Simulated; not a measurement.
Stretching the O3–H4 bond in H2OPb (SMILES [OH][PbH]) (multiplicity 1 held, fragments rigid). Energies count from the point at 0.964 Å.
Geometry at that point (charge 0, multiplicity 1):
```xyz
4

Pb    -0.1201    -0.1016     0.1405
H     -1.4864     0.0214    -1.1432
O      1.2989     0.8935    -1.0580
H      0.9450     1.1577    -1.9145
```

R- and RO- levels are restricted; in cc, def2 and unpolarised 6-31G sets they are followed outwards from rest. Active spaces are followed from a long bond inwards. Levels need not reach the same state.

Frozen-core correlation. Filled d and f shells under p-block atoms count as core.

Run with an electronic-structure code. Values without a source in brackets are computed. In def2 rows elements past Kr take small-core potentials, without spin–orbit coupling.

R-PBE/def2-TZVPP gives 6.101 eV for the energy at R = 3.084 Å.

### Question
Predict the shift from PBE, with its sign, for: R-r2SCAN/def2-TZVPP, R-wB97X-V/def2-TZVPP, R-MP2/def2-TZVPP, R-CCSD(T)/def2-TZVPP, SC-NEVPT2 on CASSCF(4,3)/def2-TZVPP, FIC-MRCISD+Q on CASSCF(4,3)/def2-TZVPP.

### Answer
R-r2SCAN/def2-TZVPP 0.525; R-wB97X-V/def2-TZVPP 1.846; R-MP2/def2-TZVPP 0.266; R-CCSD(T)/def2-TZVPP -1.654; SC-NEVPT2 on CASSCF(4,3)/def2-TZVPP -0.788; FIC-MRCISD+Q on CASSCF(4,3)/def2-TZVPP -1.071 eV. 3 of 6 lie above PBE; the widest gap is to R-wB97X-V/def2-TZVPP. Restricted coupled cluster breaks down this far along a bond-breaking curve, so the R-CCSD(T) value, which lies below both multireference ones, reflects a failure of the method and is not the true energy of the stretched bond.

Doubts at one or more of the structures used: a restricted determinant that unrestricted orbitals would lower (R-PBE/def2-TZVPP, R-r2SCAN/def2-TZVPP, R-wB97X-V/def2-TZVPP, R-MP2/def2-TZVPP, R-CCSD(T)/def2-TZVPP); other coupled-cluster roots lie near (R-CCSD(T)/def2-TZVPP); T1 above 0.05 (R-CCSD(T)/def2-TZVPP); active orbitals that take no part (SC-NEVPT2 on CASSCF(4,3)/def2-TZVPP, FIC-MRCISD+Q on CASSCF(4,3)/def2-TZVPP).
